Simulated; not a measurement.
Consider the ligand exchange at a B–C bond: `CBC=S` + `O[SiH2][SiH3]` → `CBO[SiH2][SiH3]` + `C=S`.

Gas-phase electronic energies from the program, PBE0-D4/def2-TZVP geometries. CBS: MP2 limit from def2 TZ/QZ plus the TZ coupled-cluster correction, frozen cores. This one scheme is used for every species. DFT in def2-TZVPP. B3LYP here is the variant with VWN-RPA as its local correlation; programs differ in this. HSE06 is defined as in plane-wave codes. One conformer a species, not always the lowest.

`CBC=S`:

Z-matrix (Å, degrees):
```
C
B 1 1.567
H 1 1.091 2 114.4
H 1 1.099 2 107.2 3 -119.4
H 1 1.093 2 111.9 3 124.8
C 2 1.533 1 122.9 3 13.1
S 2 2.365 1 115.5 3 -35.7
H 2 1.200 1 120.7 3 -170.0
H 6 1.088 2 138.4 1 86.5
```

`O[SiH2][SiH3]`:

```xyz
9

O     1.030   -1.695   -0.597
Si   -0.390   -0.886   -0.338
Si   -0.053    1.225    0.630
H     1.682   -1.277   -1.160
H    -1.151   -0.707   -1.609
H    -1.181   -1.756    0.567
H    -1.357    1.926    0.790
H     0.821    2.057   -0.246
H     0.598    1.114    1.963
```

`CBO[SiH2][SiH3]`:

```xyz
14

C     1.021    0.340   -1.771
B     0.940   -1.094   -1.149
O     0.011   -1.467   -0.235
Si   -1.259   -0.689    0.497
Si   -0.497    0.870    2.073
H     0.227    1.029   -1.473
H     1.029    0.274   -2.864
H     1.983    0.792   -1.503
H     1.735   -1.941   -1.464
H    -2.109   -0.013   -0.523
H    -2.071   -1.742    1.157
H     0.308    1.931    1.409
H     0.346    0.205    3.101
H    -1.665    1.505    2.744
```

`C=S`:

Z-matrix (Å, degrees):
```
C
S 1 1.599
H 1 1.090 2 122.2
H 1 1.090 2 122.2 3 -180.0
```

| level | ΔE (kJ/mol) | difference from CCSD(T)/CBS |
| --- | --- | --- |
| LDA (SPW92) | -94.6 | 23.3 |
| r2SCAN-D4 | -104.6 | 13.3 |
| B97M-V | -111.4 | 6.5 |
| B3LYP-D4 | -119.3 | -1.4 |
| BHLYP-D4 | -129.9 | -12.0 |
| revPBE | -94.6 | 23.3 |
| BLYP | -109.6 | 8.3 |
| r2SCAN | -103.6 | 14.3 |
| PBE0 | -104.6 | 13.3 |
| r2SCANh | -106.4 | 11.5 |
| HSE06 | -104.0 | 13.9 |
| BHLYP | -127.2 | -9.3 |
| MP2/def2-SVP | -133.5 | -15.6 |
| HF/def2-TZVPP | -142.4 | -24.5 |
| SCS-MP2/def2-TZVPP | -123.0 | -5.1 |
| CCSD/def2-TZVPP | -125.4 | -7.5 |
| CCSD(T)/CBS | -117.9 | 0 |

Largest T1 diagnostic among the species: 0.019.

From r2SCAN to r2SCAN0 (25 % exact exchange), in def2-TZVPP and without D4, ΔE moves by −6.6 kJ/mol. Leaving LDA and LC-ωPBE aside and taking each functional with its dispersion term where it has one, the values, not all of them listed here, spread over 32.6 kJ/mol, from BHLYP-D4 to revPBE-D4.

CCSD(T)/CBS has its own doubt, a few kJ/mol and more with outer-core shells, so smaller differences from it don't rank the levels.

Wall-clock times of runs on species here (4 to 14 atoms): revPBE-D4/def2-TZVPP single point (4 runs), 0.55 to 3 s each; PBE-D4/def2-TZVPP single point (4 runs), 0.7 to 3.7 s each; BHLYP-D4/def2-TZVPP single point (4 runs), 0.6 to 5.5 s each; r2SCAN-D4/def2-TZVPP single point (4 runs), 1.4 to 7 s each; PBE0-D4/def2-TZVP relaxation (4 runs), 3.9 s to 3.9 min each; PBE0-D4/def2-TZVP vibrational analysis (4 runs), 12 s to 4.1 min each. They ran on 2 to 4 threads of various AMD EPYC and Arm Neoverse processors. The hosts were shared with other jobs. The program was a development build.
